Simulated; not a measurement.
Values are calculated unless marked as measured or tabulated.
All-electron atom: Po III in [Hg] 6p2 (the NIST ground configuration). Code: a radial shooting solver on a logarithmic mesh with Libxc functionals. Model: Dirac Kohn-Sham, PBE, spin-unpolarised, spherical densities, finite nucleus; open shells are shared between the two j in proportion to 2j + 1; Fermi nuclear charge, rms radius 5.5628 fm.

Normalised radial functions P(r) = r R(r) (large component), r in bohr:

```
   r/bohr * 5p1/2, o 5p3/2, + 6p3/2 (the largest magnitude, 1.27, reaches the edge; | marks zero, & curves that meet)
  0.00232                             &*
 0.002701                             &*
 0.003145                             &*
 0.003661                             &*
 0.004262                             +&
 0.004961                             +o*
 0.005776                             +o*
  0.00667                             +o*
 0.007765                             |+o*
  0.00904                             |+o*
  0.01052                             |+o *
  0.01225                             |+ o *
  0.01426                             |+  o*
   0.0166                             |+  o *
  0.01933                             | +  o *
   0.0225                             | +   o*
   0.0262                             | +    &
   0.0305                             | +    &
  0.03522                             | +    &
    0.041                             | +   *o
  0.04774                             | + * o
  0.05557                             |+* o
  0.06469                            *|+o
  0.07531                        *  o+|
  0.08768                     *  o  + |
   0.1021                   * o    +  |
   0.1188                   &      +  |
   0.1383                   o*     +  |
   0.1598                      o *  + |
    0.186                          o +|*
   0.2165                             |+  o   *
   0.2521                             |  +      o  *
   0.2934                             |    +        o*
   0.3416                             |    +       *o
   0.3977                             |  +  *   o
    0.463                         *   + o
    0.539               *     o    +  |
   0.6275       *    o          +     |
   0.7305  *  o               +       |
   0.8436  *o                  +      |
   0.9821    o *                  +   |
    1.143         o *                 +
    1.331              o  *           |    +
    1.549                    o *      |         +
    1.804                        o*   |             +
      2.1                          o* |              +
    2.445                            &|              +
    2.846                             &            +
    3.313                             &          +
    3.826                             &       +
    4.455                             &    +
    5.186                             &  +
    6.037                             &+
    7.028                             &
    8.182                             &
```

5p1/2: eigenvalue -144.35 eV, 3 radial nodes at r = 0.0609, 0.180, 0.439 bohr, <r> = 0.859 bohr, 90 % of the charge inside 1.23 bohr. 5p3/2: eigenvalue -117.22 eV, 3 radial nodes at r = 0.0698, 0.199, 0.480 bohr, <r> = 0.947 bohr, 90 % of the charge inside 1.36 bohr. 6p3/2: eigenvalue -20.296 eV, 4 radial nodes at r = 0.0697, 0.198, 0.466, 1.13 bohr, <r> = 2.55 bohr, 90 % of the charge inside 3.71 bohr.

Run time: the run behind this needed 0.17 s on one thread (processor not recorded).
